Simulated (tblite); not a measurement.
Torsional barriers computed with GFN2-xTB (tblite), climbing-image nudged elastic band, gas phase; electronic energies of the top image counted from the start geometry. The bands met a force threshold of 0.05 eV/Å; their tops weren't refined or checked by frequencies and can lie a kcal/mol or more above the method's true saddle points. Atom numbers follow the mapped SMILES.

Task: Rank the forward barriers of these bands, lowest first.
A. `[CH:1]#[C:2][C:3](=[CH2:4])[O:5][CH2:6][CH3:7]`: C7–C6–O5–C3 from 180° to -79°
B. `[OH:1][CH2:2][CH:3]1[CH:4]=[CH:5][CH:6]=[CH:7]1`: O1–C2–C3–C4 from 55° to 178°
C. `[CH2:1]=[C:2]=[C:3]=[CH:4][CH2:5][O:6][CH3:7]`: C4–C5–O6–C7 from -179° to -74°

Result: C (1.8 kcal/mol), A (2.2 kcal/mol), B (4.2 kcal/mol).

| SMILES | ends of the turned bond | barrier (kcal/mol) | end above start (kcal/mol) | dihedral at top (°) | bond at start (Å) | bond at top (Å) | Eyring rate at 298 K (s⁻¹) |
| --- | --- | --- | --- | --- | --- | --- | --- |
| C=C=C=CCOC | sp3 carbon bound to oxygen / ether oxygen | 1.8 | 0.3 | -124 | 1.411 | 1.418 | 3 × 10^11 |
| C#CC(=C)OCC | sp3 carbon bound to oxygen / ether oxygen | 2.2 | 0.1 | -128 | 1.411 | 1.415 | 1 × 10^11 |
| OCC1C=CC=C1 | carbinol carbon (C–OH) / allylic carbon | 4.2 | 0.5 | 116 | 1.540 | 1.558 | 5 × 10^9 |

Rates take the electronic barrier for the free energy of activation. GFN2-xTB barriers can miss by several kcal/mol, and conformer orders can be wrong, so the ranking may change at better levels.

Run times: 3 timed runs behind this (inputs of 15 atoms) took 3 to 6.4 s of wall time each, on one thread of Arm Neoverse V1 or Intel Xeon Platinum 8488C (where recorded). Some hosts were shared with other jobs, which can slow a run.
